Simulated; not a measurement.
```yaml
crystal:
  periodic: [false, false, false]
  atoms:
    - {symbol: O, position_ang: [6.508247, -1.300055, -0.701935]}
    - {symbol: C, position_ang: [4.530316, 0.161210, -0.902279]}
    - {symbol: Ga, position_ang: [0.463424, 2.616563, -1.099136]}
    - {symbol: Sn, position_ang: [-2.734121, -1.654532, 1.147866]}
    - {symbol: H, position_ang: [0.414531, 3.044517, -4.526991]}
    - {symbol: H, position_ang: [1.440320, 5.184949, 0.994755]}
    - {symbol: H, position_ang: [-6.343730, -0.615051, 1.396247]}
    - {symbol: H, position_ang: [-2.642215, -4.801135, -0.926919]}
    - {symbol: H, position_ang: [-1.636793, -2.636510, 4.618392]}
basis:
  gaussian: {orbitals: def2-TZVP, fitting: {mean_field: cc-pVTZ-jkfit}}
total_charge: 1
magnetization: {spin_polarized: true, initial_magnetization: 1}
hamiltonian: {xc: {name: PBE0-DH}}
scf: {lower_state_search: light}
```

```sh
$ dft run in.yaml --threads 4 --pin off --events-out ev --progress --plain --max-ram 10444MiB
```

Problem. How does the program answer? (Estimate.)

Solution. Computed: The program refused the input.
```
Functional definition: PBE0-DH
Error: <dir> the basis set cc-pVTZ-JKFIT has no functions for Sn
```
